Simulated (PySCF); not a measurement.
Isomers of C6H11NSi2, mass 153.043 u with the commonest isotopes. Method: PBE0/pcSseg-1 in PySCF (dipole) on a GFN2-xTB geometry, gas phase. One conformer each, none proved a minimum here; rigid rotors.

Problem. Order these by rotational constant A, smallest first.
A. `[N:1]#[C:2]/[CH:3]=[CH:4]\[CH2:5][SiH2:6]/[CH:7]=[CH:8]/[SiH3:9]` with C3–C4–C5–Si6 -100°, C4–C5–Si6–C7 58°, C5–Si6–C7–C8 55°
B. `[CH:1]#[C:2][CH2:3][CH2:4][CH2:5][SiH2:6][SiH2:7][C:8]#[N:9]` with C2–C3–C4–C5 66°, C3–C4–C5–Si6 -172°, C4–C5–Si6–Si7 62°, C5–Si6–Si7–C8 31°
C. `[SiH3:1][NH:2][SiH2:3][c:4]1[cH:5][cH:6][cH:7][cH:8][cH:9]1` with Si1–N2–Si3–C4 -170°, N2–Si3–C4–C5 -143°
D. `[SiH3:1][SiH2:2][NH:3][c:4]1[cH:5][cH:6][cH:7][cH:8][cH:9]1` with Si1–Si2–N3–C4 62°, Si2–N3–C4–C5 4°
E. `[NH2:1][Si@@H:2]([SiH3:3])[c:4]1[cH:5][cH:6][cH:7][cH:8][cH:9]1` with H–N1–Si2–Si3 53° and -169°, N1–Si2–C4–C5 -38°
F. `[CH3:1][C:2]#[C:3][C:4]#[C:5][CH2:6][N:7]([SiH3:8])[SiH3:9]` with C5–C6–N7–Si8 -82°

Solution. A (1315 MHz), B (1359 MHz), F (2096 MHz), E (2154 MHz), D (2434 MHz), C (3530 MHz).

Problem. Order these by dipole moment, largest first.
A. `[SiH3:1][SiH2:2][NH:3][c:4]1[cH:5][cH:6][cH:7][cH:8][cH:9]1` with Si1–Si2–N3–C4 62°, Si2–N3–C4–C5 4°
B. `[SiH3:1][NH:2][SiH2:3][c:4]1[cH:5][cH:6][cH:7][cH:8][cH:9]1` with Si1–N2–Si3–C4 -170°, N2–Si3–C4–C5 -143°
C. `[N:1]#[C:2]/[CH:3]=[CH:4]\[CH2:5][SiH2:6]/[CH:7]=[CH:8]/[SiH3:9]` with C3–C4–C5–Si6 -100°, C4–C5–Si6–C7 58°, C5–Si6–C7–C8 55°
D. `[CH:1]#[C:2][CH2:3][CH2:4][CH2:5][SiH2:6][SiH2:7][C:8]#[N:9]` with C2–C3–C4–C5 66°, C3–C4–C5–Si6 -172°, C4–C5–Si6–Si7 62°, C5–Si6–Si7–C8 31°

Solution. D (3.92 D), C (3.72 D), B (1.27 D), A (1.08 D).

Problem. Order these by rotational constant C, largest first.
A. `[SiH3:1][SiH2:2][NH:3][c:4]1[cH:5][cH:6][cH:7][cH:8][cH:9]1` with Si1–Si2–N3–C4 62°, Si2–N3–C4–C5 4°
B. `[CH3:1][C:2]#[C:3][C:4]#[C:5][CH2:6][N:7]([SiH3:8])[SiH3:9]` with C5–C6–N7–Si8 -82°
C. `[SiH3:1][NH:2][SiH2:3][c:4]1[cH:5][cH:6][cH:7][cH:8][cH:9]1` with Si1–N2–Si3–C4 -170°, N2–Si3–C4–C5 -143°
D. `[NH2:1][Si@@H:2]([SiH3:3])[c:4]1[cH:5][cH:6][cH:7][cH:8][cH:9]1` with H–N1–Si2–Si3 53° and -169°, N1–Si2–C4–C5 -38°
E. `[N:1]#[C:2]/[CH:3]=[CH:4]\[CH2:5][SiH2:6]/[CH:7]=[CH:8]/[SiH3:9]` with C3–C4–C5–Si6 -100°, C4–C5–Si6–C7 58°, C5–Si6–C7–C8 55°

Solution. D (617.8 MHz), E (574.5 MHz), A (547.9 MHz), C (462.1 MHz), B (397.3 MHz).

| SMILES | point group | Ia (u·Å²) | Ib (u·Å²) | Ic (u·Å²) | κ | μa (D) | μb (D) | μc (D) |
| --- | --- | --- | --- | --- | --- | --- | --- | --- |
| [SiH3]N[SiH2]c1ccccc1 | C1 | 143.19 | 985.25 | 1093.54 | -0.97 | 0.88 | 0.62 | 0.67 |
| [SiH3][SiH2]Nc1ccccc1 | C1 | 207.64 | 810.57 | 922.45 | -0.92 | 0.45 | 0.94 | 0.29 |
| N#C/C=C\C[SiH2]/C=C/[SiH3] | C1 | 384.34 | 596.26 | 879.67 | -0.26 | 2.52 | 2.04 | 1.83 |
| N[Si@@H]([SiH3])c1ccccc1 | C1 | 234.64 | 771.11 | 818.05 | -0.95 | 0.27 | 1.10 | 0.52 |
| CC#CC#CCN([SiH3])[SiH3] | – | 241.11 | 1192.94 | 1272.00 | -0.97 | 1.13 | 0.00 | 0.19 |
| C#CCCC[SiH2][SiH2]C#N | C1 | 371.80 | 632.29 | 904.73 | -0.40 | 1.21 | 3.65 | 0.76 |

Time and hardware: 6 timed runs behind this (PBE0/pcSseg-1 NMR shielding; inputs of 20 atoms) took 34 s to 1.8 min of wall time each (median 54 s), on one thread of various Arm Neoverse and Intel Xeon processors (where recorded). Some hosts were shared, so the times are rough.
